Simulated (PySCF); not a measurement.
## Substituent effects on chemical shifts

Parent skeleton `[O:1]=[C:2]1[CH2:3][CH2:4][C:5](=[O:6])[SiH2:7]1`; one hydrogen on atom 3 is replaced by X. Hydrogens on one atom are averaged.

PySCF 2.14 calculation with PBE0/pcSseg-1 with gauge-including orbitals and coordinates at the GFN2-xTB level; one computed conformer, no solvent, relativity neglected.

Referencing at the same level of theory: 17O (336.08 ppm) against H2O; 13C (186.93 ppm), 29Si (349.16 ppm), 1H (31.72 ppm) against TMS.

Parent (X = H): O1 887.0, C2 249.1, C3 51.8, C4 51.8, C5 249.1, O6 887.0, Si7 -116.0, H(C3) 2.84, H(C4) 2.84 ppm. Effects are Δδ = δ(X) − δ(H), positive for deshielding.

**Question.** Order these by the shift of O6, most shielded first.
A. X = CHO
B. X = CH=NMe
C. X = CH2OCH3
D. X = CN
E. X = nPr
F. X = OCH3

**Answer.** C (-114.6 ppm), A (-58.5 ppm), F (-19.3 ppm), B (-11.6 ppm), E (-1.9 ppm), D (+10.5 ppm).

**Question.** Order these by the shift of O1, most shielded first.
A. X = OCH3
B. X = CH=NMe
C. X = vinyl
D. X = CN
E. X = nPr
F. X = CH2OCH3

**Answer.** C (-63.0 ppm), A (-39.7 ppm), F (-34.0 ppm), D (-14.6 ppm), E (-12.8 ppm), B (-2.3 ppm).

**Question.** Order these by the shift of H(C4), most shielded first.
A. X = vinyl
B. X = CH=NMe
C. X = OCH3

**Answer.** C (-0.14 ppm), A (+0.10 ppm), B (+0.33 ppm).

Unscaled 17O shifts of doubly bonded oxygen tend to come out too high, by tens of ppm or more. Experimental scales use liquid or dissolved standards, which lie at an offset from isolated H2O (liquid H2O: subtract about 36 ppm).

Timing: 8 timed runs behind this (PBE0/pcSseg-1 NMR shielding; inputs of 13 to 22 atoms) took 54 s to 4.2 min of wall time each (median 2.3 min), on one thread of Intel Xeon at 2.5 GHz or Intel Xeon at 2.7 GHz. The hosts were shared with other jobs.
